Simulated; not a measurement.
Reaction (ligand exchange at a Ge–C bond): `N[CH2][GeH2][SiH3]` + H₂S → `[SiH3][GeH2][SH]` + CH₃NH₂

Program: an electronic-structure code. Geometries: PBE0-D4/def2-TZVP. ΔE: electronic, gas phase. CBS: MP2 limit from def2 TZ/QZ plus the TZ coupled-cluster correction, frozen cores. This one scheme is used for every species. DFT in def2-TZVPP. B3LYP here is the variant with VWN-RPA as its local correlation; programs differ in this. For Ge outer-core shells are correlated without core-valence functions, which leaves a few kJ/mol of doubt a bond. Scalar relativity is left out up to krypton. One conformer a species, not always the lowest.

```json
{"level": "PBE-D4", "ΔE (kJ/mol)": "-65.6", "difference from CCSD(T)/CBS": "-2.6"}
{"level": "r2SCAN-D4", "ΔE (kJ/mol)": "-67.8", "difference from CCSD(T)/CBS": "-4.8"}
{"level": "PBE0-D4", "ΔE (kJ/mol)": "-67.8", "difference from CCSD(T)/CBS": "-4.8"}
{"level": "B3LYP-D4", "ΔE (kJ/mol)": "-66.9", "difference from CCSD(T)/CBS": "-3.9"}
{"level": "ωB97X-V", "ΔE (kJ/mol)": "-64.6", "difference from CCSD(T)/CBS": "-1.6"}
{"level": "ωB97M-V", "ΔE (kJ/mol)": "-63.8", "difference from CCSD(T)/CBS": "-0.8"}
{"level": "B2PLYP", "ΔE (kJ/mol)": "-68.1", "difference from CCSD(T)/CBS": "-5.1"}
{"level": "PBE", "ΔE (kJ/mol)": "-68.2", "difference from CCSD(T)/CBS": "-5.2"}
{"level": "r2SCAN", "ΔE (kJ/mol)": "-68.8", "difference from CCSD(T)/CBS": "-5.8"}
{"level": "PBE0", "ΔE (kJ/mol)": "-70.2", "difference from CCSD(T)/CBS": "-7.2"}
{"level": "B3LYP", "ΔE (kJ/mol)": "-70.8", "difference from CCSD(T)/CBS": "-7.8"}
{"level": "HF/def2-TZVPP", "ΔE (kJ/mol)": "-78.3", "difference from CCSD(T)/CBS": "-15.3"}
{"level": "MP2/def2-TZVPP", "ΔE (kJ/mol)": "-62.7", "difference from CCSD(T)/CBS": "0.3"}
{"level": "SCS-MP2/def2-TZVPP", "ΔE (kJ/mol)": "-64.1", "difference from CCSD(T)/CBS": "-1.1"}
{"level": "CCSD/def2-TZVPP", "ΔE (kJ/mol)": "-61.7", "difference from CCSD(T)/CBS": "1.3"}
{"level": "CCSD(T)/def2-TZVPP", "ΔE (kJ/mol)": "-60.7", "difference from CCSD(T)/CBS": "2.3"}
{"level": "HF/def2-QZVPP", "ΔE (kJ/mol)": "-79.2", "difference from CCSD(T)/CBS": "-16.2"}
{"level": "MP2/def2-QZVPP", "ΔE (kJ/mol)": "-64.4", "difference from CCSD(T)/CBS": "-1.4"}
{"level": "SCS-MP2/def2-QZVPP", "ΔE (kJ/mol)": "-65.9", "difference from CCSD(T)/CBS": "-2.9"}
{"level": "HF/CBS(def2)", "ΔE (kJ/mol)": "-79.3", "difference from CCSD(T)/CBS": "-16.3"}
{"level": "MP2/CBS(def2)", "ΔE (kJ/mol)": "-65.1", "difference from CCSD(T)/CBS": "-2.1"}
{"level": "CCSD/CBS(def2)", "ΔE (kJ/mol)": "-64.1", "difference from CCSD(T)/CBS": "-1.1"}
{"level": "CCSD(T)/CBS", "ΔE (kJ/mol)": "-63.0", "difference from CCSD(T)/CBS": "0"}
```

Largest T1 diagnostic among the species: 0.012.

The D4 term adds +3.8 kJ/mol with B3LYP and +2.4 kJ/mol with PBE0; it sums over pairs of atoms, weighted by their polarisabilities, and B3LYP, whose exchange is more repulsive, gets the larger term. In def2-TZVPP, CCSD(T) changes the Hartree–Fock value by +17.6 kJ/mol (the triples alone add +1.1 kJ/mol) and MP2 changes it by +15.5 kJ/mol.

CCSD(T)/CBS has its own doubt, a few kJ/mol and more with outer-core shells, so smaller differences from it don't rank the levels.

Wall times of runs on species here (3 to 13 atoms): PBE-D4/def2-TZVPP single point (4 runs), 0.2 to 3.6 s each on 2 to 4 threads; B3LYP-D4/def2-TZVPP single point (4 runs), 0.25 to 7 s each on 2 to 4 threads; r2SCAN-D4/def2-TZVPP single point (4 runs), 0.45 to 6.5 s each on 2 to 4 threads; wB97M-V/def2-TZVPP single point (4 runs), 0.7 to 16 s each on 2 to 4 threads; PBE0-D4/def2-TZVP vibrational analysis (3 runs), 2.9 s to 2.8 min each on 2 threads; CCSD(T)/def2-TZVPP single point (4 runs), 0.3 s to 4.1 min each on 2 to 4 threads. They ran on Arm Neoverse V2 or Intel Xeon Platinum 8259CL (where recorded). Some hosts were shared, so the times are rough. The program was a development build.
